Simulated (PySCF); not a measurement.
C₅H₇FOSi₂.
Atom-mapped SMILES: `[CH3:1][C:2]#[C:3][Si@@H:4]1[CH2:5][Si@@H:6]([F:7])[C:8]1=[O:9]`

NICS = −σ at a ghost point: NICS(0) at the centroid of the ring atoms, NICS(1) 1 Å to either side along the normal of their mean plane, zz for the tensor component along that normal. Level: GIAO PBE0/pcSseg-1 (PySCF, non-relativistic, gas phase) on the GFN2-xTB geometry, one conformer.

Ring bond lengths (Å), with Mayer bond orders in brackets: Si4–C5 1.929 (0.89), C5–Si6 1.907 (0.89), Si6–C8 1.955 (0.78), C8–Si4 1.970 (0.77).

Question: What do the NICS probes read (ppm)?

Answer: 
```csv
ring,type,NICS(0),"NICS(1), two faces","NICS(1)zz, two faces",rms pucker (Å),"centre to ring atoms, mean (Å)"
Si4–C5–Si6–C8,4-membered ring with 2 Si; formal bonds all single,13.7,1.7 / 0.4,0.2 / -2.9,0.07,1.37
```

Question: What can be read from them?

Answer: 
- Si4–C5–Si6–C8: mean NICS(1)zz -1.4 ppm, near zero. Si4, C5, Si6 have four or more neighbours; no verdict on aromaticity is drawn. The two faces differ by 3.1 ppm, so no symmetry operation interchanges them. NICS(0) lies 13 ppm above the mean NICS(1).

Question: At the second NICS(1) probe listed for ring Si4–C5–Si6–C8, 1 Å off the ring, what do the in-plane components average?

Answer: The isotropic value is a third of the trace: (3 × 0.4 − (-2.9))/2 = 2.0 ppm.

Question: List the ring angles and the Hirshfeld charges of the ring atoms.

Answer: 
- Si4–C5–Si6–C8: Si4 84.0° (+0.358 e), C5 96.3° (-0.259 e), Si6 85.0° (+0.438 e), C8 93.4° (0.000 e); sum 358.7° against 360° for a flat convex ring.

Question: What are the shieldings of the ring atoms and their hydrogens in the same run (means over atoms taken as equivalent)?

Answer: 
| atoms | environment | σ isotropic (ppm) |
| --- | --- | --- |
| Si4 | SiH silicon | 398.8 |
| C5 | sp3 carbon bound to silicon | 178.4 |
| Si6 | fluorine-bound silicon | 338.4 |
| C8 | carbonyl carbon | -126.0 |
| H on Si4 | Si–H hydrogen | 26.57 |
| H on C5 | methylene hydrogen | 30.38 |
| H on C5 | methylene hydrogen | 30.67 |
| H on Si6 | Si–H hydrogen | 26.01 |

Run time: the PBE0/pcSseg-1 NMR shielding run behind this (16 atoms in its input) needed 55 s of wall time on one thread of Arm Neoverse V1, with a peak memory of 0.93 GiB. The machine was shared with other jobs, which can slow a run.
